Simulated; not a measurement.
Species: the fermium ion Fm+. Configuration: [Rn] 5f12 7s1 (the NIST ground configuration).

Calculated with a radial shooting solver on a logarithmic mesh with Libxc functionals: scalar-relativistic Kohn-Sham, PBE, spin-polarised, spherical densities, point nucleus; open shells are filled with parallel spins first (spin-orbit coupling, left out, can overturn this in heavy ions).

Energy parts (hartree):
part                       energy
total                 -34733.4336
kinetic                42689.8090
electron-nucleus      -89615.3186
Hartree                12742.8935
exchange-correlation    -550.8175

Orbitals (lengths in bohr, moments of r in powers of bohr; <r^-3> diverges for s and p1/2):
1s up: occ. 1; eigenvalue (hartree) -5255.179; <r^4> 1.227e-07
1s down: occ. 1; eigenvalue (hartree) -5255.179; <r^4> 1.227e-07
2s up: occ. 1; eigenvalue (hartree) -1015.586; <r^4> 0.00001610
2s down: occ. 1; eigenvalue (hartree) -1015.585; <r^4> 0.00001610
2p up: occ. 3; eigenvalue (hartree) -814.0111; <r^-3> 68440; <r^4> 0.00001625
2p down: occ. 3; eigenvalue (hartree) -814.0106; <r^-3> 68440; <r^4> 0.00001625
3s up: occ. 1; eigenvalue (hartree) -263.1785; <r^4> 0.0005670
3s down: occ. 1; eigenvalue (hartree) -263.1682; <r^4> 0.0005670
3p up: occ. 3; eigenvalue (hartree) -208.3587; <r^-3> 17170; <r^4> 0.0007310
3p down: occ. 3; eigenvalue (hartree) -208.3476; <r^-3> 17170; <r^4> 0.0007309
3d up: occ. 5; eigenvalue (hartree) -167.3112; <r^-3> 1750; <r^4> 0.0005720
3d down: occ. 5; eigenvalue (hartree) -167.3025; <r^-3> 1750; <r^4> 0.0005719
4s up: occ. 1; eigenvalue (hartree) -70.33255; <r^4> 0.01099
4s down: occ. 1; eigenvalue (hartree) -70.32586; <r^4> 0.01099
4p up: occ. 3; eigenvalue (hartree) -52.51862; <r^-3> 4716; <r^4> 0.01610
4p down: occ. 3; eigenvalue (hartree) -52.51310; <r^-3> 4716; <r^4> 0.01610
4d up: occ. 5; eigenvalue (hartree) -36.87941; <r^-3> 445.4; <r^4> 0.01977
4d down: occ. 5; eigenvalue (hartree) -36.87318; <r^-3> 445.3; <r^4> 0.01976
4f up: occ. 7; eigenvalue (hartree) -21.06426; <r^-3> 102.7; <r^4> 0.02009
4f down: occ. 7; eigenvalue (hartree) -21.05435; <r^-3> 102.7; <r^4> 0.02007
5s up: occ. 1; eigenvalue (hartree) -16.33067; <r^4> 0.1791
5s down: occ. 1; eigenvalue (hartree) -16.30034; <r^4> 0.1786
5p up: occ. 3; eigenvalue (hartree) -10.63341; <r^-3> 1216; <r^4> 0.3070
5p down: occ. 3; eigenvalue (hartree) -10.59470; <r^-3> 1218; <r^4> 0.3062
5d up: occ. 5; eigenvalue (hartree) -5.28576; <r^-3> 96.31; <r^4> 0.5927
5d down: occ. 5; eigenvalue (hartree) -5.24098; <r^-3> 96.56; <r^4> 0.5921
6s up: occ. 1; eigenvalue (hartree) -2.47735; <r^4> 4.423
6s down: occ. 1; eigenvalue (hartree) -2.43738; <r^4> 4.459
6p up: occ. 3; eigenvalue (hartree) -1.18058; <r^-3> 176.5; <r^4> 13.05
6p down: occ. 3; eigenvalue (hartree) -1.14848; <r^-3> 174.9; <r^4> 13.10
5f up: occ. 7; eigenvalue (hartree) -0.45287; <r^-3> 11.36; <r^4> 5.772
5f down: occ. 5; eigenvalue (hartree) -0.40879; <r^-3> 11.29; <r^4> 5.983
7s up: occ. 1; eigenvalue (hartree) -0.36519; <r^4> 275.7
7s down: occ. 0; eigenvalue (hartree) -0.33078; <r^4> 267.7
6d up: occ. 0; eigenvalue (hartree) -0.24122; <r^-3> 4.124; <r^4> 227.6
6d down: occ. 0; eigenvalue (hartree) -0.20927; <r^-3> 4.233; <r^4> 214.8
7p up: occ. 0; eigenvalue (hartree) -0.19858; <r^-3> 14.35; <r^4> 1085

The highest occupied level is 7s up at -9.937 eV. The density falls to 0.001 e/bohr^3 at r = 4.33 bohr. Summed over all electrons, <r^2> = 66.80 bohr^2, which gives a Langevin (diamagnetic) susceptibility term of -52.9 x 10^-6 cm^3/mol. For comparison, the ionisation energy in NIST's Atomic Spectra Database is 12.4 eV (semi-empirical). In exact Kohn-Sham theory the highest level is minus the ionisation energy, but local and semilocal functionals leave it too shallow, through self-interaction and a potential that decays too fast; potentials with the right tail come closer.

Run time: the calculation behind this needed 0.41 s of wall time on one thread (processor not recorded).
